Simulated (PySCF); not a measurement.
Isomers of C2H10OSSi3, one GFN2-xTB conformer each. Single-point energies are computed at PBE0/pcSseg-1 (PySCF, gas phase, no added dispersion term), electronic only.

```tsv
SMILES	GFN2-xTB relative energy (kcal/mol)
O=CCS[SiH2][SiH2][SiH3]	34.7
CC(=S)O[SiH2][SiH2][SiH3]	0.0
```

Conformers: `[O:1]=[CH:2][CH2:3][S:4][SiH2:5][SiH2:6][SiH3:7]` with O1–C2–C3–S4 -95°, C2–C3–S4–Si5 73°, C3–S4–Si5–Si6 167°, S4–Si5–Si6–Si7 177°; `[CH3:1][C:2](=[S:3])[O:4][SiH2:5][SiH2:6][SiH3:7]` with C1–C2–O4–Si5 180°, C2–O4–Si5–Si6 -178°, O4–Si5–Si6–Si7 25°.

What does PBE0/pcSseg-1 give for the same structures?

| SMILES | PBE0/pcSseg-1 E (Eh) | PBE0/pcSseg-1 (kcal/mol) | GFN2-xTB (kcal/mol) | point group |
| --- | --- | --- | --- | --- |
| CC(=S)O[SiH2][SiH2][SiH3] | -1423.38520 | 0.0 | 0.0 | C1 |
| O=CCS[SiH2][SiH2][SiH3] | -1423.36602 | 12.0 | 34.7 | C1 |

Both levels put the same isomer lowest. As drawn, the lower has an Si–O bond and a C=S bond, which the higher lacks; the higher has a C=O bond, which the lower lacks.

Which frontier levels, dipoles and rotational constants go with these structures?

```
                   SMILES  HOMO (eV, PBE0/pcSseg-1)  LUMO (eV)  dipole (D)       A, B, C (MHz)
CC(=S)O[SiH2][SiH2][SiH3]                     -6.66      -1.50        2.13  2075, 613.2, 489.4
  O=CCS[SiH2][SiH2][SiH3]                     -7.12      -1.16        1.46  2881, 462.4, 414.3
```

As an exercise, what shares would exp(−E/RT) give at 2000 K from these electronic energies alone (no entropy, no degeneracies)?

RT = 3.974 kcal/mol: CC(=S)O[SiH2][SiH2][SiH3] 95.4 %, O=CCS[SiH2][SiH2][SiH3] 4.6 %.

Of two timed runs behind this (PBE0/pcSseg-1 NMR shielding; inputs of 17 atoms), the shorter needed 42 s of wall time and the longer 62 s, on one thread of Arm Neoverse N1 or Arm Neoverse V2. The hosts were shared, so the times are rough.
